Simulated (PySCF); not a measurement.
# Finite-field polarisability of Re²⁺ (rhenium, charge +2)

[Xe] 4f14 5d5, high-spin 6S determinant. Computed with PySCF 2.14 in aug-cc-pVTZ-PP with ECP60MDF, with a scalar-relativistic core potential. Frozen: 5s2 5p6. Energy changes in a uniform field (μhartree):

```
axis  F (au)        HF       MP2      CCSD   CCSD(T)
   x  0.0042   -97.769   -99.006   -99.588   -99.773
   x  0.0084  -391.298  -396.250  -398.585  -399.327
```

(1) Derive α along x at CCSD(T) from the two fields.

(2) And the mean polarisability at each level?

Results:

(1) With ΔE = −αF²/2 − γF⁴/24, α = −(16 ΔE(F) − ΔE(2F))/(6F²) = 11.31 bohr³.

(2) HF 11.08, MP2 11.22, CCSD 11.29, CCSD(T) 11.31 bohr³.
